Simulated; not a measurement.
Reaction (ligand exchange at a B–C bond): `CBC(Cl)=C=S` + `N[SiH](O)F` → `CBO[SiH](N)F` + `S=C=CCl`

Calculated with an electronic-structure code (gas phase, PBE0-D4/def2-TZVP geometries, no zero-point term in ΔE). CCSD(T)/CBS adds triple-zeta CCSD(T) − MP2 to the extrapolated MP2 energy (def2 sets, frozen cores). This one scheme is used for every species. Functionals use def2-TZVPP. Each species was taken in one conformer, which may not be the lowest.

CCSD(T)/CBS gives -65.1 kJ/mol.

(1) Another level gave -61.6 kJ/mol. Which?
A. PBE/def2-TZVPP
B. PBE0/def2-TZVPP
C. CCSD/def2-TZVPP
D. HF/def2-TZVPP

Largest T1 diagnostic among the species: 0.015.

Answers

(1) B. PBE0 -61.6, PBE -55.9, CCSD/def2-TZVPP -72.4, HF/def2-TZVPP -87.0 kJ/mol.

In def2-TZVPP, CCSD(T) changes the Hartree–Fock value by +19.9 kJ/mol (the triples alone add +5.3 kJ/mol) and MP2 changes it by +29.9 kJ/mol. From PBE to PBE0 (25 % exact exchange), in def2-TZVPP and without D4, ΔE moves by −5.6 kJ/mol. The D4 term adds +4.2 kJ/mol with B3LYP and +2.2 kJ/mol with PBE0; it sums over pairs of atoms, weighted by their polarisabilities, and B3LYP, whose exchange is more repulsive, gets the larger term.

B3LYP here is the variant with VWN-RPA as its local correlation; programs differ in this.

CCSD(T)/CBS has its own doubt, a few kJ/mol and more with outer-core shells, so smaller differences from it don't rank the levels.

Wall times of runs on species here (5 to 13 atoms): PBE0-D4/def2-TZVPP single point (4 runs), 2.2 to 6.5 s each on 2 to 4 threads, plus one NVIDIA H100 GPU for one of the runs; PBE0-D4/def2-TZVP vibrational analysis (2 runs), 56 to 80 s each on 2 threads. They ran on various AMD EPYC and Arm Neoverse processors. The hosts and some GPUs were shared, and the program was a development build.
